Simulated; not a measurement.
Results of a calculation; reference values are marked as such.
All-electron atom: Cn in [Rn] 5f14 6d9.5 7s2 7p0.5 (fractional occupations, a model configuration). Level of theory: scalar-relativistic Kohn-Sham, r2SCAN, spin-polarised, spherical densities, finite nucleus; open shells are filled with parallel spins first (spin-orbit coupling, left out, can overturn this in heavy ions); meta-GGA in the generalised Kohn-Sham scheme; Fermi nuclear charge, rms radius 6.07 fm (estimated from 0.836 A^(1/3) + 0.57 fm) (a radial shooting solver on a logarithmic mesh with Libxc functionals).

Unscreened Slater integrals over Kohn-Sham orbitals (cm^-1). They are taken over the spin-up orbitals.

integral    value
F0(7p,7p)   44952
F2(7p,7p)   22719
F0(7p,6d)   58080
F2(7p,6d)   16761
G1(7p,6d)  8227.0
G3(7p,6d)  6097.8
F0(7p,7s)   55601
G1(7p,7s)   23038
F0(7p,6p)   59725
F2(7p,6p)   10608
G0(7p,6p)  1453.8
G2(7p,6p)  1995.6
F0(6d,6d)  115980
F2(6d,6d)   60865
F4(6d,6d)   40525
F0(6d,7s)   93584
G2(6d,7s)   32440
F0(6d,6p)  134610
F2(6d,6p)   65226
G1(6d,6p)   72935
G3(6d,6p)   45860
F0(7s,7s)   82539
F0(7s,6p)  101100
G1(7s,6p)   11304
F0(6p,6p)  168850
F2(6p,6p)   92445

Derived for the open shells (J is the average intra-shell exchange parameter used in DFT+U). 6d: Racah B = F2/49 - 5 F4/441 = 782.7 cm^-1, C = 35 F4/441 = 3216 cm^-1, C/B = 4.11, F4/F2 = 0.666, J = (F2 + F4)/14 = 7242 cm^-1. 7p: J = F2/5 = 4544 cm^-1.

Timing: the calculation behind this took 0.45 s of wall time on one thread (processor not recorded).
